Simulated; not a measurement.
Reactions of `NCOC=O`.

Gas-phase electronic energies from the program, PBE0-D4/def2-TZVP geometries. CCSD(T)/CBS adds triple-zeta CCSD(T) − MP2 to the extrapolated MP2 energy (def2 sets, frozen cores). This one scheme is used for every species, atoms too. Open shells (•) are unrestricted, without spin–orbit coupling. Spin–orbit coupling would lower the free atoms: a little for C, O. For Ge outer-core shells are correlated without core-valence functions, so the limit isn't a true one: a few kJ/mol of doubt a bond, and 10 to 20 or more in all where bonds break to atoms. Scalar relativity is left out up to krypton. Each species was taken in one conformer, which may not be the lowest.

```tsv
reaction	CCSD(T)/CBS(def2) (kJ/mol)
`NCOC=O` → 2 C• + 5 H• + N• + 2 O•	?
`NCOC=O` → `NC(=O)CO`	-31
`NCOC=O` + `C[CH2][AlH2]` → `C[CH2][AlH][CH2]N` + `O=CO`	-30
`NCOC=O` + H₂ → `COC=O` + NH₃	?
`NCOC=O` + `[OH][GeH3]` → `NC[O][GeH3]` + `O=CO`	7
`NCOC=O` + H₂O → `O=COCO` + NH₃	7
```

Fill in the missing values. (Estimate.)

Computed: `NCOC=O` → 2 C• + 5 H• + N• + 2 O•: +4008.7 kJ/mol; `NCOC=O` + H₂ → `COC=O` + NH₃: -66.9 kJ/mol.

Largest T1 diagnostic: 0.016, for `O=CO`.

Wall times of runs on species here (2 to 15 atoms): PBE0-D4/def2-TZVP relaxation (12 runs), 0.15 to 58 s each; PBE0-D4/def2-TZVP vibrational analysis (10 runs), 0.15 s to 4.6 min each. They ran on 2 to 4 threads of various AMD EPYC, Arm Neoverse and Intel Xeon processors (where recorded). Some hosts were shared, and the program was a development build.
